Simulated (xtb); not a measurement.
xtb input:

```bash
xtb mol.xyz --gfn 2 --ohess tight --chrg 1 --uhf 0
```
mol.xyz:
```
4

C     -0.18217838     0.02890356    -0.03206926
I      1.72406310     0.02082188     0.04011259
H     -0.77431546     0.96121244    -0.05258940
H     -0.78578214    -0.96306771     0.00316824
```

Problem. Which total energy does the run end on?

Solution. -6.38218 Eh (GFN2-xTB).
